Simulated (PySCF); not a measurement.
A run for PySCF: U-HF/6-31G* on AlH5O (SMILES O.[AlH3]), a point of a bond scan (R = 2.385 Å).

```python
from pyscf import gto, scf, dft, mp
from pyscf.data.elements import chemcore

mol = gto.M(
    atom='''
    Al   -0.69794648    0.35567590   -0.10877087
    H    -1.05455392    1.11130129    2.12477137
    H    -0.19695153    1.43627868   -1.17086149
    H    -1.50817342   -0.89128246   -0.67101265
    O     1.06451191   -0.61188158    0.22513145
    H     1.76118518   -0.07063377    0.61838144
    H     1.43683357   -1.06252270   -0.54379479
    ''',
    basis='6-31g*',
    cart=True,
    charge=0, spin=0, verbose=3, max_memory=1800)
mf = scf.UHF(mol)
mf.conv_tol = 1e-8
mf.max_cycle = 100
mf.init_guess_breaksym = True
mf.kernel()
if not mf.converged:
    mf = mf.newton().run(mf.mo_coeff, mf.mo_occ)
for _ in range(4):
    mo, _, stable, _ = mf.stability(return_status=True)
    if stable:
        break
    mf.kernel(mf.make_rdm1(mo, mf.mo_occ))
```

Question: What total energy does the run end on?

Answer: -319.5927 hartree.
